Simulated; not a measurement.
Reaction (cleavage of the B–Ge bond): `C[B](Cl)[GeH3]` + HCl → `CB(Cl)Cl` + GeH₄

Isolated molecules relaxed with PBE0-D4/def2-TZVP; ΔE leaves out vibrations. CCSD(T)/CBS adds triple-zeta CCSD(T) − MP2 to the extrapolated MP2 energy (def2 sets, frozen cores). This one scheme is used for every species. Functionals use def2-TZVPP. B3LYP here is the variant with VWN-RPA as its local correlation; programs differ in this. HSE06 is defined as in plane-wave codes. For Ge outer-core shells are correlated without core-valence functions, which leaves a few kJ/mol of doubt a bond. Scalar relativity is left out up to krypton.

`C[B](Cl)[GeH3]`:

```xyz
10

C     0.306    1.561   -0.236
B    -0.391    0.208   -0.535
Cl   -1.534    0.088   -1.862
Ge   -0.043   -1.526    0.548
H     0.250    1.798    0.832
H    -0.066    2.405   -0.818
H     1.380    1.444   -0.440
H    -1.316   -1.928    1.316
H     1.091   -1.355    1.577
H     0.323   -2.696   -0.382
```

HCl:

Cartesian coordinates in Å:
```
Cl 0.103 -0.138 0.616
H -0.103 0.138 -0.616
```

`CB(Cl)Cl`:

```xyz
7

C    -0.158    0.267    0.691
B     0.180   -0.322   -0.704
Cl   -1.022   -1.185   -1.640
Cl    1.763   -0.104   -1.421
H    -0.542    1.284    0.539
H    -0.942   -0.294    1.202
H     0.720    0.354    1.332
```

GeH₄:

Z-matrix (Å, degrees):
```
Ge
H 1 1.534
H 1 1.534 2 109.5
H 1 1.534 2 109.5 3 -120.0
H 1 1.534 2 109.5 3 120.0
```

```
             level  ΔE (kJ/mol)  difference from CCSD(T)/CBS
            PBE-D4        -96.3                         -1.4
         revPBE-D4        -97.3                         -2.4
            B97M-V       -109.9                        -15.0
          B3LYP-D4       -100.0                         -5.1
           ωB97X-V       -101.5                         -6.6
          PBE-QIDH       -102.3                         -7.4
           r2SCAN0       -104.2                         -9.3
             HSE06       -100.1                         -5.2
RPA@PBE/def2-TZVPP        -94.5                          0.4
     CCSD/def2-SVP       -117.3                        -22.4
    MP2/def2-TZVPP       -102.9                         -8.0
CCSD(T)/def2-TZVPP        -96.9                         -2.0
     HF/def2-QZVPP       -111.3                        -16.4
      HF/CBS(def2)       -111.4                        -16.5
     MP2/CBS(def2)       -100.8                         -5.9
    CCSD/CBS(def2)        -94.9                          0.0
       CCSD(T)/CBS        -94.9                            0
```

Largest T1 diagnostic among the species: 0.012.

Leaving LDA and LC-ωPBE aside and taking each functional with its dispersion term where it has one, the values spread over 13.6 kJ/mol, from B97M-V to PBE-D4. At CCSD(T), def2-SVP lies −22.4 kJ/mol from the extrapolated value and def2-TZVPP −2.0 kJ/mol.

CCSD(T)/CBS has its own doubt, a few kJ/mol and more with outer-core shells, so smaller differences from it don't rank the levels.

Wall-clock times of runs on species here (2 to 10 atoms): CCSD(T)/def2-SVP single point (4 runs), 0.1 to 6 s each on 2 to 4 threads; PBE-D4/def2-TZVPP single point (4 runs), 0.25 to 2.5 s each on 2 to 4 threads; LC-wPBE/def2-TZVPP single point (2 runs), 1.5 to 2.8 s each on 4 threads; B97M-V/def2-TZVPP single point (4 runs), 0.7 to 9.5 s each on 2 to 4 threads; MP2/def2-QZVPP single point (2 runs), 11 to 23 s each on 4 threads; PBE0-D4/def2-TZVP vibrational analysis (4 runs), 1.5 s to 2.2 min each on 2 to 4 threads. The processor was Arm Neoverse V1 (where recorded). Some hosts were shared, and the program was a development build.
